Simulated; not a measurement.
Results of a calculation; reference values are marked as such.
Es4+, 95 electrons, occupied as [Rn] 5f9. Code: a radial shooting solver on a logarithmic mesh with Libxc functionals. Model: non-relativistic Kohn-Sham, PBEsol, spin-unpolarised, spherical densities, point nucleus; relativity is left out, which matters for an element this heavy.

Radial electron density D(r) = 4 pi r^2 rho(r):

r (bohr)  D(r) (e/bohr)
0.001521          15.10
0.001771          19.48
0.002078          25.24
0.002419          31.98
0.002839          40.54
0.003305          50.12
0.003878          61.66
0.004551          74.41
0.005299          87.15
0.006218          100.4
0.007239          111.8
0.008495          121.4
0.009889          127.1
0.0116            129.0
0.01351           127.2
0.01585           123.3
0.01846           120.4
0.02166           121.8
0.02521           130.0
0.02959           145.9
0.03472           165.5
0.04042           180.8
0.04744           186.8
0.05523           181.0
0.06481           168.7
0.07545           161.7
0.08854           166.9
0.1031            179.3
0.121             184.2
0.1408            170.3
0.1652            143.6
0.1939            126.9
0.2258            131.2
0.2649            141.1
0.3084            131.7
0.3619            98.32
0.4213            65.10
0.4944            49.10
0.5756            49.38
0.6755            49.49
0.7864            41.59
0.9228            29.40
1.074             20.40
1.261             14.91
1.479             11.13
1.722             7.605
2.021             4.177
2.353             1.868
2.761            0.6061
3.215            0.1554
3.772           0.02594
4.392          0.003183
5.153         0.0002161

D(r) has 5 maxima, at r = 0.0115, 0.0471, 0.117, 0.269, 0.629 bohr, and minima at 0.0194, 0.0767, 0.202, 0.523 bohr, inside which lie 1.90, 11.37, 31.31, 62.14 electrons.

The run behind this took 0.2 s of wall time on one thread (processor not recorded).
